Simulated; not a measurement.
Program: an electronic-structure code.

input.yaml

```yaml
crystal:
  lattice:
    - [4.58, 0.0, 0.0]
    - [2.29, 3.966396, 0.0]
    - [0.0, 0.0, 16.382645]
  atoms:
    - { symbol: Be, position: [-0.1666667, 0.3333333, 0.0610402] }
    - { symbol: Be, position: [0.3333333, 0.3333333, 0.0610402] }
    - { symbol: Be, position: [-0.1666667, 0.8333333, 0.0610402] }
    - { symbol: Be, position: [0.3333333, 0.8333333, 0.0610402] }
    - { symbol: Be, position: [-0.01972017, -0.00059296, 0.17526897] }
    - { symbol: Be, position: [0.49944217, -0.01518488, 0.17714013] }
    - { symbol: Be, position: [-0.01072929, 0.48343262, 0.1738457] }
    - { symbol: Be, position: [0.47223222, 0.48897637, 0.18265601] }
    - { symbol: Be, position: [-0.1884865, 0.31860299, 0.28497975] }
    - { symbol: Be, position: [0.31890972, 0.319494, 0.28850668] }
    - { symbol: Be, position: [-0.18959647, 0.85716853, 0.29077522] }
    - { symbol: Be, position: [0.31855719, 0.83170195, 0.29293663] }
    - { symbol: Be, position: [-0.01273482, -0.00411905, 0.40329447] }
    - { symbol: Be, position: [0.42189548, 0.03189429, 0.40806357] }
    - { symbol: Be, position: [-0.0175221, 0.54413352, 0.40775417] }
    - { symbol: Be, position: [0.50265182, 0.49312023, 0.40615945] }
    - { symbol: C, position: [0.93460527, 0.29438363, 0.47265614] }
    - { symbol: H, position: [0.87936323, 0.28548937, 0.53498326] }
basis:
  ecutwfc: 420.0
kpoints:
  mp_grid: { grid: [4, 4, 1] }
hamiltonian:
  xc: pbe
scf:
  occupations: { method: fermi_dirac, width: 0.15 }
  lower_state_search: "off"
  max_iter: 87
md:
  timestep: 0.5
  n_steps: 25
  ensemble: nvt_langevin
  temperature: 100000.0
  initial_velocities: maxwell_boltzmann
  seed: 440377
  friction: 0.05
  constraints: [{ sites: [0, 1, 2, 3] }]
```

Command:

```bash
$ dft run input.yaml --threads 1 --pin off --max-ram 3072MiB --backend cpu --events-out ev --progress --plain --runs-dir out
```

Problem. What happens when this is run, and what is wrong with the input?

Solution. The starting temperature is far beyond what bonds survive. The program accepted the input, but its numbers aren't properties of this system. The run went to its last step.

```
md step     0: t =     0.00 fs  T = 100000.0 K  F+E_penalty+E_count = -1746.22172756 eV  E_kin = 180.963999 eV  (8 SCF iters)
md step     1: t =     0.50 fs  T = 100005.4 K  F+E_penalty+E_count = -1746.00829472 eV  E_kin = 180.973804 eV  (8 SCF iters)
md step     2: t =     1.00 fs  T = 102790.1 K  F+E_penalty+E_count = -1744.94304430 eV  E_kin = 186.013003 eV  (8 SCF iters)
md step     3: t =     1.50 fs  T = 111805.3 K  F+E_penalty+E_count = -1742.84811194 eV  E_kin = 202.327413 eV  (8 SCF iters)
md step     4: t =     2.00 fs  T = 94225.4 K  F+E_penalty+E_count = -1739.75687394 eV  E_kin = 170.514130 eV  (8 SCF iters)
md step     5: t =     2.50 fs  T = 98359.0 K  F+E_penalty+E_count = -1735.84497083 eV  E_kin = 177.994304 eV  (7 SCF iters)
md step     6: t =     3.00 fs  T = 95502.0 K  F+E_penalty+E_count = -1731.23755787 eV  E_kin = 172.824223 eV  (7 SCF iters)
md step     7: t =     3.50 fs  T = 94965.9 K  F+E_penalty+E_count = -1726.02844089 eV  E_kin = 171.854015 eV  (7 SCF iters)
md step     8: t =     4.00 fs  T = 97309.2 K  F+E_penalty+E_count = -1719.96541383 eV  E_kin = 176.094654 eV  (8 SCF iters)
md step     9: t =     4.50 fs  T = 102834.1 K  F+E_penalty+E_count = -1713.14427327 eV  E_kin = 186.092696 eV  (9 SCF iters)
md step    10: t =     5.00 fs  T = 95063.1 K  F+E_penalty+E_count = -1706.80599457 eV  E_kin = 172.030052 eV  (9 SCF iters)
md step    11: t =     5.50 fs  T = 87230.6 K  F+E_penalty+E_count = -1702.11590787 eV  E_kin = 157.855927 eV  (9 SCF iters)
md step    12: t =     6.00 fs  T = 83474.9 K  F+E_penalty+E_count = -1699.20614287 eV  E_kin = 151.059469 eV  (8 SCF iters)
md step    13: t =     6.50 fs  T = 91094.3 K  F+E_penalty+E_count = -1697.13628511 eV  E_kin = 164.847962 eV  (9 SCF iters)
md step    14: t =     7.00 fs  T = 93075.3 K  F+E_penalty+E_count = -1695.26637226 eV  E_kin = 168.432790 eV  (9 SCF iters)
md step    15: t =     7.50 fs  T = 97726.4 K  F+E_penalty+E_count = -1694.36535207 eV  E_kin = 176.849676 eV  (9 SCF iters)
md step    16: t =     8.00 fs  T = 107167.8 K  F+E_penalty+E_count = -1693.97912329 eV  E_kin = 193.935077 eV  (9 SCF iters)
md step    17: t =     8.50 fs  T = 108579.8 K  F+E_penalty+E_count = -1694.52910768 eV  E_kin = 196.490361 eV  (9 SCF iters)
md step    18: t =     9.00 fs  T = 110172.1 K  F+E_penalty+E_count = -1696.07495471 eV  E_kin = 199.371835 eV  (9 SCF iters)
md step    19: t =     9.50 fs  T = 109998.0 K  F+E_penalty+E_count = -1697.76677405 eV  E_kin = 199.056692 eV  (9 SCF iters)
md step    20: t =    10.00 fs  T = 121290.3 K  F+E_penalty+E_count = -1699.87902597 eV  E_kin = 219.491747 eV  (10 SCF iters)
md step    21: t =    10.50 fs  T = 119078.7 K  F+E_penalty+E_count = -1702.25727679 eV  E_kin = 215.489600 eV  (9 SCF iters)
md step    22: t =    11.00 fs  T = 107918.8 K  F+E_penalty+E_count = -1704.71178140 eV  E_kin = 195.294158 eV  (8 SCF iters)
md step    23: t =    11.50 fs  T = 112508.5 K  F+E_penalty+E_count = -1707.12224484 eV  E_kin = 203.599860 eV  (10 SCF iters)
md step    24: t =    12.00 fs  T = 109202.2 K  F+E_penalty+E_count = -1709.26585349 eV  E_kin = 197.616721 eV  (9 SCF iters)
md step    25: t =    12.50 fs  T = 117795.1 K  F+E_penalty+E_count = -1710.95790973 eV  E_kin = 213.166679 eV  (10 SCF iters)
```

Cost: the PBE dynamics run behind this (18 atoms in its input) needed 3.4 min (wall time) on one thread of Intel Xeon Platinum 8259CL (Skylake/Cascade Lake), with a peak memory of 0.55 GiB. The host was shared with other jobs. The program was a development build.
